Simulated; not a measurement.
The numbers below are computed, except where a source is named.
Coulomb parameter of the 6d shell of the seaborgium ion Sg+ in the model configuration [Rn] 5f14 6d3.5 7s1.5, as a second difference U = [E(n + 0.5) + E(n - 0.5) - 2 E(n)] / (0.5)^2 with all orbitals relaxed. "Bare": the charge of the atom changes with n. "Screened": the 7s shell takes up the change at fixed total charge, which measures U(6d,6d) + U(7s,7s) - 2 U(6d,7s). Code: a radial shooting solver on a logarithmic mesh with Libxc functionals. Model: Dirac Kohn-Sham, PBEsol, spin-unpolarised, spherical densities, point nucleus; open shells are shared between the two j in proportion to 2j + 1.

case,configuration,E - E(n) (eV)
start,[Rn] 5f14 6d3.5 7s1.5,0.000
bare +0.5,[Rn] 5f14 6d4 7s1.5,-4.651
bare -0.5,[Rn] 5f14 6d3 7s1.5,6.834
screened +0.5,[Rn] 5f14 6d4 7s1,1.324
screened -0.5,[Rn] 5f14 6d3 7s2,-1.245

U(bare) = 8.732 eV, U(screened by 7s) = 0.316 eV.

Time and hardware: 5 timed runs behind this needed 0.19 to 0.24 s of wall time each (median 0.2 s), on one thread (processor not recorded).
